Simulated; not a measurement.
C2H6F2N2W⁺, that is W(NMe)2F2 with one electron fewer. Charge 1, multiplicity 2. Geometry PBE0-D4/def2-SVP, that of the neutral singlet; atoms count from 1.

```xyz
13

W     0.544    1.412    0.008
N     0.168    0.466   -1.404
C    -0.256   -0.621   -2.209
H    -1.120   -0.328   -2.831
H     0.553   -0.939   -2.888
H    -0.554   -1.494   -1.602
N     0.182    0.444    1.410
C    -0.236   -0.656    2.201
H     0.582   -0.989    2.862
H    -1.088   -0.370    2.841
H    -0.547   -1.517    1.583
F    -0.635    2.884    0.026
F     2.407    1.708    0.002
```

In the def2 sets W takes a core potential; there is no spin–orbit coupling.

**Question.** Estimate the Mulliken populations from the PBE0/def2-TZVP orbitals of the program.

**Answer.** 
```
atom  charge (e)  spin (α − β)  d electrons
  W1        1.54         -0.23         3.57
  N2       -0.29          0.53            –
  C3       -0.26          0.00            –
  H4        0.20          0.01            –
  H5        0.21          0.01            –
  H6        0.20          0.06            –
  N7       -0.29          0.53            –
  C8       -0.26          0.00            –
  H9        0.21          0.01            –
 H10        0.20          0.01            –
 H11        0.20          0.06            –
 F12       -0.33          0.01            –
 F13       -0.33          0.01            –
```
Mulliken values depend strongly on the basis.

**Question.** Where does the spin sit?

**Answer.** Summed by element: W -0.23, N 1.07, C -0.01, H 0.16, F 0.01, of 1 unpaired in all. Largest on single atoms: N2 0.53, N7 0.53, W1 -0.23.

**Question.** And the Mayer bond orders between heavy atoms (over 0.3)?

**Answer.** W1–N2 1.87 (1.74 Å); W1–N7 1.87 (1.74 Å); W1–F12 1.01 (1.89 Å); W1–F13 1.01 (1.89 Å); N2–C3 0.94 (1.42 Å); N7–C8 0.94 (1.42 Å).
